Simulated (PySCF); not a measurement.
Input for PySCF:
```python
from pyscf import gto, scf, dft, solvent

mol = gto.Mole()
mol.atom = '''
    C    -0.081984    0.828586   -0.006812
    N     0.046891   -0.731902    0.006198
    H    -0.498121   -1.028548    0.823905
    H    -0.509639   -1.043023   -0.798264
    H     0.592027    1.119620    0.875268
    H     0.579398    1.103748   -0.903426
'''
mol.basis = '6-31+g*'
mol.charge = -1
mol.spin = 0
mol.verbose = 4
mol.build()

mf = dft.RKS(mol)
mf.xc = 'm062x'
mf = mf.PCM()
mf.with_solvent.method = 'IEF-PCM'
mf.with_solvent.eps = 4.7113
mf.with_solvent.vdw_scale = 1.4
mf.kernel()
```

Q: What is the computed number of basis functions (M062X/6-31+G*, IEF-PCM(chloroform) in PySCF)?

A: 44

Q: Give the HOMO-LUMO gap at the level M062X/6-31+G*, IEF-PCM(chloroform).

A: 5.14 eV

Q: What HOMO energy does M062X/6-31+G*, IEF-PCM(chloroform) give?

A: -3.24 eV

Q: Estimate the nuclear repulsion energy that M062X/6-31+G*, IEF-PCM(chloroform) returns for this input.

A: 34.9242 Eh

Q: What is the computed total energy (M062X/6-31+G*, IEF-PCM(chloroform))?

A: -95.1941 Eh
